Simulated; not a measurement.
A set of 12 reactions (redistribution), with CCSD(T)/CBS values in kJ/mol:

```
                                                                                                  reaction      ΔE
                              `[AlH2][CH]1O[SiH2]1` + `CN(C)[SiH3]` → `C[N](C)[AlH2]` + `[SiH3]C1O[SiH2]1`   -46.8
             `[NH2][GeH2][NH][GeH2][NH2]` + `N[SiH](F)Cl` → `[NH2][GeH2][Cl]` + `[NH2][GeH2][NH][SiH](N)F`   -44.5
                         `[CH3][AlH][O][SiH2]O` + `CO[SiH](O)Cl` → `[CH3][AlH][Cl]` + `CO[SiH](O)O[SiH2]O`   -34.8
                                                         `B[SiH](F)CC` + `CCCBO` → `BCCBO` + `CC[SiH](C)F`   -70.5
                             `[F][Ga]([F])[O][SiH3]` + `[AlH2][Br]` → `[F][GaH][F]` + `[SiH3][O][AlH][Br]`  -114.2
      `C[SiH2][Al]1[CH2][SiH2]1` + `[AlH2][NH][AlH2]` → `[SiH3][Al]1[CH2][SiH2]1` + `[CH3][AlH][NH][AlH2]`    -8.4
                             `N[SiH](F)C[SiH3]` + `C[Si](N)(Cl)Cl` → `N[SiH](F)[Si](N)(Cl)Cl` + `CC[SiH3]`    88.3
                                               `CB(S)CF` + `[SiH3][SiH2]Cl` → `CB(Cl)CF` + `[SiH3][SiH2]S`    25.7
`[CH3][AlH][O][SiH2]O` + `[CH3][Ta]([NH2])(=[O])[F]` → `[CH3][AlH][O][SiH2]C` + `[NH2][Ta](=[O])([OH])[F]`   -36.2
                                                           `[SiH3]B1CN1` + `OBF` → `B1CN1` + `OB(F)[SiH3]`    25.8
                                      `F[SiH2][InH2]` + `O=C[SiH2]BO` → `OB[SiH2][SiH2]F` + `O=[CH][InH2]`    42.6
                   `[OH][GeH2][NH][SiH](O)F` + `C[SiH](N)O` → `[NH2][GeH2][OH]` + `C[Si@H](O)N[Si@@H](O)F`    10.7
```

Isolated molecules relaxed with PBE0-D4/def2-TZVP; ΔE leaves out vibrations. CBS: MP2 limit from def2 TZ/QZ plus the TZ coupled-cluster correction, frozen cores. This one scheme is used for every species. Functionals use def2-TZVPP. def2 core potentials past Kr. For Br, Ga, Ge, In, Ta outer-core shells are correlated without core-valence functions, which leaves a few kJ/mol of doubt a bond. Scalar relativity is left out up to krypton. Each species was taken in one conformer, which may not be the lowest.

Q: Give the mean, mean absolute and largest difference (level minus CCSD(T)/CBS, kJ/mol) for: PBE-D4, PBE0-D4, ωB97X-V, PBE, r2SCAN, HF/def2-TZVPP, MP2/def2-TZVPP, SCS-MP2/def2-TZVPP, CCSD/def2-TZVPP, HF/def2-QZVPP, MP2/def2-QZVPP, SCS-MP2/def2-QZVPP, HF/CBS(def2), MP2/CBS(def2). (Estimate.)

A: Computed: 
| level | mean | mean absolute | largest |
| --- | --- | --- | --- |
| PBE-D4 | -3.3 | 4.8 | -18.0 |
| PBE0-D4 | -2.2 | 2.9 | -10.1 |
| ωB97X-V | -1.5 | 2.3 | -9.2 |
| PBE | -2.8 | 4.9 | -17.2 |
| r2SCAN | -2.5 | 2.9 | -7.5 |
| HF/def2-TZVPP | 0.3 | 3.4 | -7.1 |
| MP2/def2-TZVPP | 1.4 | 2.5 | 8.3 |
| SCS-MP2/def2-TZVPP | 1.3 | 1.9 | 6.6 |
| CCSD/def2-TZVPP | 0.4 | 1.3 | 5.5 |
| HF/def2-QZVPP | 0.4 | 3.2 | -7.7 |
| MP2/def2-QZVPP | 1.1 | 2.3 | 7.8 |
| SCS-MP2/def2-QZVPP | 1.1 | 1.7 | 3.1 |
| HF/CBS(def2) | 0.4 | 3.2 | -7.7 |
| MP2/CBS(def2) | 1.0 | 2.4 | 7.2 |

The largest T1 diagnostic in the set is 0.020, for `[NH2][Ta](=[O])([OH])[F]` (customary mark 0.02).

CCSD(T)/CBS is a level of theory with its own doubt, and the functionals carry their triple-zeta basis error, so these figures describe this set and don't rank the functionals.

Wall times of runs on species here (4 to 15 atoms): PBE-D4/def2-TZVPP single point (47 runs), 0.65 to 9.5 s each on 2 to 4 threads, plus one NVIDIA H100 GPU for 6 of the runs; PBE0-D4/def2-TZVPP single point (47 runs), 0.65 to 7 s each on 2 to 4 threads, plus one NVIDIA H100 GPU for 6 of the runs; MP2/def2-QZVPP single point (42 runs), 3.5 to 49 s each on 2 to 4 threads, plus one NVIDIA H100 GPU for 8 of the runs; PBE0-D4/def2-TZVP relaxation (47 runs), 4.8 s to 2.5 min each on 2 to 4 threads, plus one NVIDIA H100 GPU for 8 of the runs; CCSD(T)/def2-TZVPP single point (47 runs), 3.2 s to 15 min each on 2 to 4 threads, plus one NVIDIA H100 GPU for 9 of the runs; PBE0-D4/def2-TZVP vibrational analysis (31 runs), 9 s to 5.2 min each on 2 to 4 threads, plus one NVIDIA H100 GPU for one of the runs. They ran on various AMD EPYC, Arm Neoverse and Intel Xeon processors (where recorded). Some hosts and some GPUs were shared, and the program was a development build.
